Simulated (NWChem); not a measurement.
System: InH$_{4}$OF; SMILES of its parts O.[InH2][F]

Parts of the log:

```
             Northwest Computational Chemistry Package (NWChem) 7.3.0
             --------------------------------------------------------

 C1  symmetry detected

                             Geometry "geometry" -> ""
                             -------------------------

 Output coordinates in angstroms (scale by  1.889725989 to convert to a.u.)

  No.       Tag          Charge          X              Y              Z
 ---- ---------------- ---------- -------------- -------------- --------------
    1 In                  49.0000     0.04633304     0.49532994    -0.00458447
    2 H                    1.0000     0.22952952     1.09689305    -1.60872680
    3 H                    1.0000     0.31847000     0.99003964     1.63060744
    4 F                    9.0000    -1.37161705    -1.02042363     0.00170903
    5 O                    8.0000     1.02047625    -1.66978469    -0.07080206
    6 H                    1.0000     0.01893396    -1.85467770    -0.04973538
    7 H                    1.0000     1.34349125    -1.96133187     0.80352880

 Effective nuclear repulsion energy (a.u.)     284.9824019581

                                 NWChem DFT Module
                                 -----------------

 Summary of "ao basis" -> "ao basis" (spherical)
 ------------------------------------------------------------------------------
       Tag                 Description            Shells   Functions and Types
 ---------------- ------------------------------  ------  ---------------------
 In                        def2-tzvp                16       50   6s5p3d2f
 H                         def2-tzvp                 4        6   3s1p
 F                         def2-tzvp                11       31   5s3p2d1f
 O                         def2-tzvp                11       31   5s3p2d1f

            General Information
            -------------------
          SCF calculation type: DFT
          Wavefunction type:  closed shell.
          No. of atoms     :     7
          No. of electrons :    42
           Alpha electrons :    21
            Beta electrons :    21
          Charge           :     0
          Spin multiplicity:     1
          Use of symmetry is: off; symmetry adaption is: off
          Maximum number of iterations: 150
          AO basis - number of functions:   136
                     number of shells:    54
          Convergence on energy requested:  1.00D-06
          Convergence on density requested:  1.00D-05
          Convergence on gradient requested:  5.00D-04

              XC Information
              --------------
                        BHLYP Method XC Functional
                     Hartree-Fock (Exact) Exchange  0.500
                        Slater Exchange Functional  0.500 local
                    Becke 1988 Exchange Functional  0.500 non-local
              Lee-Yang-Parr Correlation Functional  1.000

             Grid Information
             ----------------
          Grid used for XC integration:  medium
          Radial quadrature: Mura-Knowles
          Angular quadrature: Lebedev.
          Tag              B.-S. Rad. Rad. Pts. Rad. Cut. Ang. Pts.
          ---              ---------- --------- --------- ---------
          In                  1.55      123          10.0       590
          H                   0.35       45          11.0       434
          F                   0.50       49          10.0       434
          O                   0.60       49          10.0       434
          Grid pruning is: on
          Number of quadrature shells:   401
          Spatial weights used:  Erf1

      Superposition of Atomic Density Guess
      -------------------------------------

 Sum of atomic energies:        -394.26104225

      Non-variational initial energy
      ------------------------------

 Total energy =    -365.633196
 1-e energy   =    -862.360601
 2-e energy   =     354.489821
 HOMO         =      -0.344992
 LUMO         =       0.005228

     ---------------------------------------------
      Total Density - Mulliken Population Analysis
     ---------------------------------------------

    Atom       Charge   Shell Charges
 -----------   ------   -------------------------------------------------------
    1 In  21    20.05   0.39 -0.82  1.55  0.87  0.76  0.45 -0.41  6.38  0.39  0.33  0.06  8.91  1.08  0.07  0.04  0.00
    2 H    1     1.13   0.20  0.54  0.37  0.01
    3 H    1     1.13   0.20  0.55  0.38  0.01
    4 F    9     9.78   0.77  1.20  0.62  1.02  0.35  2.42  2.39  1.01  0.00  0.00  0.00
    5 O    8     8.84   0.79  1.18  0.59  0.94  0.27  1.97  2.17  0.91  0.00  0.01  0.00
    6 H    1     0.54   0.18  0.26  0.06  0.04
    7 H    1     0.53   0.19  0.25  0.06  0.04

   convergence    iter        energy       DeltaE   RMS-Dens  Diis-err
 ---------------- ----- ----------------- --------- --------- ---------
 d= 0,ls=0.0,diis     1   -367.4692378019 -5.10D+02  7.75D-03  7.85D-01
 d= 0,ls=0.0,diis     2   -367.4574021984  1.18D-02  3.15D-03  1.29D+00
 d= 0,ls=0.0,diis     3   -367.5554603578 -9.81D-02  4.39D-04  8.75D-03
 d= 0,ls=0.0,diis     4   -367.5558401454 -3.80D-04  1.88D-04  4.45D-03
 d= 0,ls=0.0,diis     5   -367.5561889493 -3.49D-04  4.33D-05  1.62D-04
  Resetting Diis
 d= 0,ls=0.0,diis     6   -367.5562032647 -1.43D-05  1.22D-05  2.17D-06
 d= 0,ls=0.0,diis     7   -367.5562035627 -2.98D-07  3.66D-06  1.84D-07

         Total DFT energy =     -367.556203562671
      One electron energy =     -864.898107049035
           Coulomb energy =      392.277568941930
    Exchange-Corr. energy =      -37.173249185531
 Nuclear repulsion energy =      142.237583729966

 Numeric. integr. density =       41.999976387070

                       DFT Final Molecular Orbital Analysis
                       ------------------------------------

 Vector   19  Occ=2.000000D+00  E=-4.227040D-01
              MO Center= -6.1D-01, -1.2D+00, -2.6D-02, r^2= 2.1D+00
   Bfn.  Coefficient  Atom+Function         Bfn.  Coefficient  Atom+Function
  ----- ------------  ---------------      ----- ------------  ---------------
    68      0.399704  4 F  px                71      0.334124  4 F  px
    74      0.253674  4 F  px                99      0.179341  5 O  px
   102      0.158314  5 O  px               100     -0.152454  5 O  py
   103     -0.135247  5 O  py               101     -0.125090  5 O  pz
   105      0.116999  5 O  px               104     -0.107331  5 O  pz

 Vector   20  Occ=2.000000D+00  E=-4.101972D-01
              MO Center= -6.5D-02,  1.3D-01, -1.7D-02, r^2= 3.8D+00
   Bfn.  Coefficient  Atom+Function         Bfn.  Coefficient  Atom+Function
  ----- ------------  ---------------      ----- ------------  ---------------
     2      0.323955  1 In s                  5      0.321382  1 In s
    69     -0.252736  4 F  py                 1     -0.238752  1 In s
    72     -0.211951  4 F  py                 3     -0.195834  1 In s
    24     -0.170350  1 In d  0             100     -0.160194  5 O  py
    52      0.153839  2 H  s                 75     -0.153857  4 F  py

 Vector   21  Occ=2.000000D+00  E=-3.604609D-01
              MO Center=  1.4D-01,  7.9D-01,  1.6D-02, r^2= 3.4D+00
   Bfn.  Coefficient  Atom+Function         Bfn.  Coefficient  Atom+Function
  ----- ------------  ---------------      ----- ------------  ---------------
    15     -0.246438  1 In pz                12      0.237686  1 In pz
    52      0.232417  2 H  s                 58     -0.233403  3 H  s
    59     -0.189021  3 H  s                 53      0.183004  2 H  s
    18     -0.152206  1 In pz                57     -0.136037  3 H  s
    51      0.135098  2 H  s                 70      0.128928  4 F  pz

 Vector   22  Occ=0.000000D+00  E=-1.437764D-02
              MO Center=  1.3D-01,  6.7D-01,  1.0D-01, r^2= 7.1D+00
   Bfn.  Coefficient  Atom+Function         Bfn.  Coefficient  Atom+Function
  ----- ------------  ---------------      ----- ------------  ---------------
    19      0.532229  1 In px                20     -0.366905  1 In py
    16      0.249146  1 In px                13      0.215219  1 In px
    98     -0.206112  5 O  s                 10     -0.200132  1 In px
   133      0.185188  7 H  s                 17     -0.160634  1 In py
    14     -0.113636  1 In py                32      0.105545  1 In d -2

 Vector   23  Occ=0.000000D+00  E= 1.367972D-02
              MO Center=  2.1D-01,  2.3D-01,  1.9D-01, r^2= 9.5D+00
   Bfn.  Coefficient  Atom+Function         Bfn.  Coefficient  Atom+Function
  ----- ------------  ---------------      ----- ------------  ---------------
    20      0.779790  1 In py               133     -0.405004  7 H  s
    19      0.387584  1 In px                 6     -0.358116  1 In s
     5     -0.288417  1 In s                 98      0.275101  5 O  s
     2     -0.256461  1 In s                 59      0.240549  3 H  s
    17     -0.228655  1 In py                 1      0.188923  1 In s

 Vector   24  Occ=0.000000D+00  E= 3.166182D-02
              MO Center=  4.3D-01,  1.1D+00,  3.1D-02, r^2= 4.8D+00
   Bfn.  Coefficient  Atom+Function         Bfn.  Coefficient  Atom+Function
  ----- ------------  ---------------      ----- ------------  ---------------
     6      1.329807  1 In s                 59     -1.006199  3 H  s
    53     -0.977036  2 H  s                 17      0.468334  1 In py
     5      0.396230  1 In s                  2      0.381163  1 In s
    20      0.322406  1 In py                 1     -0.280675  1 In s
     3     -0.231740  1 In s                127      0.213427  6 H  s

     ---------------------------------------------
      Total Density - Mulliken Population Analysis
     ---------------------------------------------

    Atom       Charge   Shell Charges
 -----------   ------   -------------------------------------------------------
    1 In  21    20.26   0.39 -0.83  1.59  0.84  0.81  0.28 -0.41  6.40  0.57  0.42  0.04  8.88  1.12  0.11  0.05  0.00
    2 H    1     1.10   0.22  0.54  0.34  0.01
    3 H    1     1.11   0.22  0.54  0.34  0.01
    4 F    9     9.62   0.77  1.20  0.61  0.96  0.42  2.26  2.17  1.22  0.00  0.00  0.00
    5 O    8     8.66   0.79  1.18  0.58  0.93  0.32  1.89  1.98  0.96  0.00  0.02  0.00
    6 H    1     0.60   0.22  0.29  0.04  0.05
    7 H    1     0.65   0.25  0.32  0.04  0.05

     -------------------------------------------
      Total Density - Lowdin Population Analysis
     -------------------------------------------

    Atom       Charge   Shell Charges
 -----------   ------   -------------------------------------------------------
    1 In  21    20.63   0.00  0.03  0.85  1.04  0.56  0.38  0.05  5.56  0.86  0.62  0.17  8.37  1.60  0.37  0.17  0.00
    2 H    1     1.09   0.22  0.47  0.37  0.02
    3 H    1     1.09   0.22  0.47  0.38  0.02
    4 F    9     9.39   0.86  1.10  0.62  0.78  0.44  2.14  2.24  1.21  0.00  0.01  0.00
    5 O    8     8.19   0.87  1.09  0.55  0.62  0.31  1.75  1.95  1.03  0.00  0.03  0.00
    6 H    1     0.80   0.21  0.28  0.12  0.18
    7 H    1     0.82   0.25  0.32  0.10  0.16

     Multipole analysis of the density
     ---------------------------------

     L   x y z        total         alpha         beta         nuclear
     -   - - -        -----         -----         ----         -------
     0   0 0 0      0.000000    -21.000000    -21.000000     42.000000

     1   1 0 0      0.883080      1.667335      1.667335     -2.451589
     1   0 1 0      0.293358     13.251209     13.251209    -26.209060
     1   0 0 1      0.538124      0.147775      0.147775      0.242575

     2   2 0 0    -28.632860    -63.003410    -63.003410     97.373961
     2   1 1 0     -3.146376      3.169648      3.169648     -9.485672
     2   1 0 1      1.701728     -0.265217     -0.265217      2.232162
     2   0 2 0    -25.229558    -95.283522    -95.283522    165.337487
     2   0 1 1     -2.411532      0.136183      0.136183     -2.683897
     2   0 0 2    -28.054888    -24.625623    -24.625623     21.196359
```

Level: BHandHLYP/def2-TZVP with def2 effective core potentials on In. The geometry was optimised at PBE-D3(BJ)/def2-SVP. def2 effective core potentials on In; no spin-orbit coupling.

Question: Write an input that gives this output.

Answer: Several could match; the one computed here: the input that was run:
```
start job
memory heap 200 mb stack 900 mb global 1100 mb
geometry units angstroms noautoz
  In     0.212648     0.461393    -0.021915
  H      0.535203     1.042279    -1.611645
  H      0.560374     0.859034     1.625391
  F     -1.486250    -0.730461    -0.058801
  O      0.722284    -1.856081    -0.125097
  H     -0.296065    -1.831566    -0.116124
  H      0.967761    -2.224041     0.745615
end
basis spherical
  In library def2-tzvp
  H library def2-tzvp
  F library def2-tzvp
  O library def2-tzvp
end
ecp
  In library def2-ecp
end
dft
  xc bhlyp
  iterations 150
  mulliken
end
task dft energy
```
